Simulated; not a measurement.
The gradient vanishes at this geometry of [TiF3]+ (point group C3v).

```xyz
4

Ti    -0.1005     0.1436     0.3502
F     -1.3132    -0.9590    -0.1293
F      0.0052     1.4534    -0.7405
F      1.4084    -0.6380     0.5195
```
Charge +1, spin multiplicity 1.

Task: Is this stationary point a minimum or a saddle point for PBE/def2-TZVP, restricted as run? Give the evidence from the Hessian.

Result: Minimum. Harmonic wavenumbers (cm⁻¹): 161, 211, 211, 785, 863, 863.
